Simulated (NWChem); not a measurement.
Molecule: C4H6O; SMILES CC1=CCO1

```xyz
11

C      0.0298     1.8815     0.0000
C     -0.1119     0.4127     0.0000
C     -1.0618    -0.5407     0.0000
C      0.0694    -1.5287     0.0000
O      0.9939    -0.4086     0.0000
H      0.5909     2.2147     0.8876
H      0.5909     2.2147    -0.8876
H     -0.9565     2.3632     0.0000
H     -2.1469    -0.5836     0.0000
H      0.2086    -2.1448     0.9033
H      0.2086    -2.1448    -0.9033
```
Atoms are numbered in this order, from 1.

Program: NWChem. Geometry: optimised at PBE0/def2-SVP. Total energies compare along this basis series because the functional is fixed.

```csv
level,basis functions,energy (Ha),highest occupied level (eV),orbital gap (eV),dipole (D),relative time
PBE0/pcseg-1,100,-230.8770,-6.37,7.14,1.12,3
PBE0/aug-pcseg-1,169,-230.8905,-6.37,6.36,1.10,10
PBE0/pcseg-2,234,-231.0113,-6.37,7.06,1.09,20
PBE0/STO-3G,31,-228.0292,-3.66,7.61,0.59,1
PBE0/def2-SVP,100,-230.7567,-6.25,7.16,1.03,3
```

Times are rough ratios from one shared machine.
